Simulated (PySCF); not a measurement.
Identify the unknown among the candidates.

| technique | computed result |
| --- | --- |
| UV, first state | lowest singlet excitation: 5.66 eV (219 nm, f = 0.000) [TDDFT CAM-B3LYP/def2-SVPD] |
| Valence photoelectron | vertical ionisation energy: 8.97 eV [ΔSCF CAM-B3LYP/def2-SVPD] |
| Dipole | 1.09 D [CAM-B3LYP/def2-SVPD] |
| Polarisability | 67.7 au [CAM-B3LYP/def2-SVPD] |
| 1H NMR | chemical shifts (computed TMS as zero) by class: 7.46 (1 H), 7.40 (1 H), 6.46 (1 H) ppm [GIAO KT3/pcSseg-2] |
| 13C NMR | chemical shifts (computed TMS as zero) by class: 138.9 (1 C), 138.6 (1 C), 115.4 (1 C), 113.2 (1 C) ppm [GIAO KT3/pcSseg-2] |
| UV, strongest line | among the 10 lowest singlet transitions: S8 at 7.41 eV (167 nm, f = 0.417) [TDDFT CAM-B3LYP/def2-SVPD] |
| Rotational structure | rotational constants A, B, C: 9.381, 1.272, 1.120 GHz [PBE0-D3(BJ)/def2-SVP] |

The electronic properties come from PySCF, for the isolated species, density fitting. Levels stand in brackets. Isolated species at its PBE0-D3(BJ)/def2-SVP geometry, gas phase. The calculation is non-relativistic and has no spin–orbit coupling, an omission that weighs most on bromine. Each NMR value is the plain mean over a class of atoms that symmetry, rotation or inversion makes alike.

Question: Which candidate is it?
A. `Brc1ccoc1`
B. `O=C1CC=C1Br`
C. `C=CC(=O)C=C`
D. `O=C1C=CCC1`

Answer: A. It is `Brc1ccoc1`. Numbering: `[Br:1][c:2]1[cH:3][cH:4][o:5][cH:6]1`. Its formula, C4H3BrO, gives 3 degrees of unsaturation: 1 ring and 2 π bonds in the structure found (Kekulé form). 4 carbons fall into 4 classes; from least to most shielded: aromatic CH next to a ring oxygen [C4] (138.9 ppm), aromatic CH next to a ring oxygen [C6] (138.6 ppm), aromatic C–Br carbon [C2] (115.4 ppm), aromatic CH carbon [C3] (113.2 ppm). Hydrogen classes from least to most shielded: 1 H on an aromatic CH next to a ring oxygen, C4 (7.46 ppm), 1 H on an aromatic CH next to a ring oxygen, C6 (7.40 ppm), 1 H on an aromatic CH carbon, C3 (6.46 ppm). The first electron is taken from the HOMO, whose largest Löwdin shares are 0.27 on an aromatic CH next to a ring oxygen, 0.20 on the aryl bromine, 0.18 on the aromatic C–Br carbon and 0.18 on an aromatic CH next to a ring oxygen. The optimised geometry has point group Cs and is an asymmetric top. NMR values of atoms bound to Br lack the spin–orbit term that these neighbours bring.

The others, at the same levels:
- `O=C1CC=C1Br` fails: its computed lowest singlet excitation is 4.06 eV (305 nm, f = 0.000) (against 5.66 eV), vertical ionisation energy is 9.94 eV (against 8.97 eV) and strongest line among the 10 lowest singlet transitions is S2 at 5.33 eV (233 nm, f = 0.100) (against S8 at 7.41 eV).
- `C=CC(=O)C=C` fails: it has 6 hydrogens where the 1H data count 3; its computed lowest singlet excitation is 3.43 eV (361 nm, f = 0.000) (against 5.66 eV), vertical ionisation energy is 9.64 eV (against 8.97 eV) and strongest line among the 10 lowest singlet transitions is S3 at 5.56 eV (223 nm, f = 0.481) (against S8 at 7.41 eV).
- `O=C1C=CCC1` fails: it has 6 hydrogens where the 1H data count 3; its computed lowest singlet excitation is 4.01 eV (309 nm, f = 0.000) (against 5.66 eV), vertical ionisation energy is 9.40 eV (against 8.97 eV) and strongest line among the 10 lowest singlet transitions is S2 at 6.21 eV (200 nm, f = 0.322) (against S8 at 7.41 eV).

Each candidate is one conformer, not necessarily the lowest. Dipoles, sizes and rotational constants follow the conformer. The torsions of the flexible species, by atom-mapped SMILES:
- `[CH2:1]=[CH:2][C:3](=[O:4])[CH:5]=[CH2:6]`: C1–C2–C3–O4 0°, C2–C3–C5–C6 180°

Wall times: PBE0-D3(BJ)/def2-SVP geometry optimisation (9 atoms), 47 s; KT3/pcSseg-2 NMR shielding (9 atoms), 50 s; TDDFT CAM-B3LYP/def2-SVPD (4 runs, 9 to 12 atoms), 63 to 91 s each. They ran on one thread of Arm Neoverse V2 (where recorded). This isn't a like-for-like benchmark. Some hosts were shared, so the times are rough.
